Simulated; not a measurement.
The same substitution along the group B, Al, Ga, In.

Isolated molecules relaxed with PBE0-D4/def2-TZVP; ΔE leaves out vibrations. CBS: MP2 limit from def2 TZ/QZ plus the TZ coupled-cluster correction, frozen cores. This one scheme is used for every species. DFT in def2-TZVPP. Elements past krypton have def2 core potentials. For Ga, In, Sn outer-core shells are correlated without core-valence functions, which leaves a few kJ/mol of doubt a bond. Scalar relativity is left out up to krypton. Each species was taken in one conformer, which may not be the lowest.

```json
{"reaction": "`COB(F)F` + `[OH][SnH2][F]` → `C[O][SnH2][F]` + `OB(F)F`", "ωB97X-V (kJ/mol)": "6", "ωB97M-V (kJ/mol)": "6", "CCSD(T)/def2-SVP (kJ/mol)": "-2", "CCSD(T)/CBS(def2) (kJ/mol)": "4"}
{"reaction": "`C[O][Al]([F])[F]` + `[OH][SnH2][F]` → `C[O][SnH2][F]` + `[OH][Al]([F])[F]`", "ωB97X-V (kJ/mol)": "-1", "ωB97M-V (kJ/mol)": "-2", "CCSD(T)/def2-SVP (kJ/mol)": "-2", "CCSD(T)/CBS(def2) (kJ/mol)": "-4"}
{"reaction": "`C[O][Ga]([F])[F]` + `[OH][SnH2][F]` → `C[O][SnH2][F]` + `[OH][Ga]([F])[F]`", "ωB97X-V (kJ/mol)": "-3", "ωB97M-V (kJ/mol)": "-3", "CCSD(T)/def2-SVP (kJ/mol)": "-5", "CCSD(T)/CBS(def2) (kJ/mol)": "-4"}
{"reaction": "`C[O][In]([F])[F]` + `[OH][SnH2][F]` → `C[O][SnH2][F]` + `[OH][In]([F])[F]`", "ωB97X-V (kJ/mol)": "-5", "ωB97M-V (kJ/mol)": "-6", "CCSD(T)/def2-SVP (kJ/mol)": "-5", "CCSD(T)/CBS(def2) (kJ/mol)": "-6"}
```

Largest T1 diagnostic: 0.018, for `[OH][In]([F])[F]`.

Wall-clock times of runs on species here (5 to 9 atoms): PBE0-D4/def2-TZVPP single point (10 runs), 0.75 to 7 s each; wB97X-V/def2-TZVPP single point (10 runs), 1.9 to 15 s each; PBE0-D4/def2-TZVP relaxation (10 runs), 7 s to 2 min each; PBE0-D4/def2-TZVP vibrational analysis (10 runs), 20 s to 5.2 min each. They ran on 2 to 4 threads of various AMD EPYC, Arm Neoverse and Intel Xeon processors (where recorded). Some hosts were shared with other jobs. The program was a development build.
